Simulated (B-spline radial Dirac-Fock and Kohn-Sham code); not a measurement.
# Sg: non-radiative channels of the 2p1/2 vacancy

System: atomic seaborgium, configuration [Rn] 5f14 6d4 7s2 (predicted ground configuration).

Model: independent-particle radiative and Coulomb Auger rates from relativistic LDA hole-state orbitals, with Dirac-Fock energies. Program: a radial B-spline solver. Kinetic energies are configuration averages from the vacuum level; the two-hole energies are estimated from single-hole states.

```csv
transition,kinetic energy (eV),width (meV),share (%)
L2-L3M3,1364.7,184,3.2
L2-L3M4,2061.6,1190,21.0
L2-L3M5,2420.2,247,4.3
L2-L3N2,5573.7,289,5.1
L2-L3N4,6463.5,258,4.5
L2-L3N5,6558.9,55.3,1.0
L2-L3O2,7329.3,71.8,1.3
L2-L3O4,7621.1,58.9,1.0
L2-M1M2,14697.8,193,3.4
L2-M2M2,15145.6,189,3.3
L2-M2M3,17063.0,388,6.8
L2-M2M4,17786.7,157,2.8
L2-M2M5,18117.3,201,3.5
L2-M3M4,19678.8,166,2.9
L2-M4M4,20389.0,104,1.8
L2-M4M5,20731.9,409,7.2
L2-M2N1,21025.3,54.9,1.0
L2-M2N2,21253.0,86.7,1.5
L2-M2N3,21788.7,106,1.9
L2-M2N5,22228.8,55.6,1.0
L2-M3N2,23142.8,68.9,1.2
L2-M4N4,24754.3,47.2,0.8
L2-M4N5,24844.5,103,1.8
L2-M5N4,25093.9,75.7,1.3
```

Coster-Kronig rates are the weakest part of this model and often come out 1.5 to 2.5 times too large. The listed channels hold 84 % of the non-radiative rate. Summed by principal shells, of 5.69 eV in all: LMM 33.2 %, LLM 28.5 %, LMN 15.7 %, LLN 12.3 %, LMO 3.8 %, LLO 2.9 %.

Values without a named source are computed, but for edge energies of neutral atoms, which are taken from tables.
